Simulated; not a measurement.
PBE against PBE0 for H8Si4 (SMILES [SiH2]1[SiH2][SiH2][SiH2]1), multiplicity 1. Each level is taken at its own relaxed geometries (where no basis is named, def2-TZVP; DFT functionals carry a dispersion term only where D3 is named).

The structure compared is the lowest at PBE0 among those that both levels reach and that pass the checks made (modes over 15 cm⁻¹, clear bonding, no singlet with degenerate open orbitals and, where defined, T1 under 0.022 for singlets or 0.03 for open shells and <S²> within 0.1 of the pure value). Its geometry at PBE0:

```xyz
12

Si     0.3195     0.2742     1.5858
Si     0.4894     1.5119    -0.4083
Si     0.1729    -0.5239    -1.5451
Si    -0.9819    -1.2620     0.3678
H      1.6407    -0.3372     1.9057
H     -0.2341     0.9108     2.8113
H      1.7027     2.3310    -0.6739
H     -0.7221     2.3650    -0.5691
H     -0.5008    -0.5376    -2.8716
H      1.4740    -1.2434    -1.6495
H     -2.3929    -0.7851     0.3122
H     -0.9674    -2.7038     0.7347
```
Charge 0, spin multiplicity 1.

```csv
quantity,PBE,PBE0,PBE − PBE0
planar D4h saddle (ring-puckering mode) above the puckered D2d minimum (kcal/mol),1.4,1.5,0.0
mean Si–H bond (Å),1.499,1.489,+0.010
mean Si–Si bond (Å),2.362,2.353,+0.009
highest mode (cm⁻¹),2159,2223,-64
harmonic zero-point energy (kcal/mol),41.19,42.60,-1.41
```

Energy differences are electronic, without zero-point terms. The ab initio and DFT runs are restricted. Only some starts were tried; other isomers or loose complexes may lie lower. Modes are matched by rank, not by symmetry. 

PBE0 is itself an approximate functional, so these are differences between two approximations. Differences are taken before rounding.
Bonds are judged by distance (1.2 times the sum of covalent radii, 1.32 for bridging hydrogen, 1.5 where pieces are held stiffly; atoms across a flat four-ring of two O, N, S or halogen bridges, and doubly bridged s-block atoms, are not joined).
